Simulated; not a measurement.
A geometry optimisation was started from the structure below. SiGeF6, start arrangement: two intended bridges, planar ring.

```xyz
8

Si     0.0000     0.0000    -1.2713
Ge     0.0000     0.0000     1.2488
F      0.0000     1.4549    -2.1113
F      0.0000    -1.4549    -2.1113
F      0.0000     1.5329     2.1338
F      0.0000    -1.5329     2.1338
F      1.3055     0.0000    -0.0112
F     -1.3055     0.0000    -0.0112
```
Charge 0, spin multiplicity 1.

Q: What does the optimisation end at, by B3LYP (VWN5)/def2-SVP, restricted?

A: After 14 energy evaluations the energy has fallen by 640.2 kJ/mol and it ends as a complex of F4Si + F2Ge (closest contact Ge2···F7 3.6 Å), SMILES F[Si](F)(F)F.[F][Ge][F]. Against the start: No longer counted as bonds: Ge2–F7 (1.81 → 3.58 Å), Ge2–F8 (1.81 → 3.58 Å). The end point (C2v): not converged to a minimum (two soft modes, at 23i and 18i cm⁻¹, are left).

Final geometry:
```xyz
8

Si     0.0000     0.0000    -1.8904
Ge     0.0000     0.0000     2.3690
F      0.0000     1.3015    -2.8023
F      0.0000    -1.3015    -2.8023
F      0.0000     1.3219     3.5265
F      0.0000    -1.3219     3.5265
F      1.2957     0.0000    -0.9634
F     -1.2957     0.0000    -0.9634
```

Distances between the pieces and their soft modes are only loosely converged. Bonds are judged by distance (1.2 times the sum of covalent radii, 1.32 for bridging hydrogen, 1.5 where pieces are held stiffly; atoms across a flat four-ring of two O, N, S or halogen bridges, and doubly bridged s-block atoms, are not joined).

The first relaxation and Hessian took around 3 core-minutes (rough).
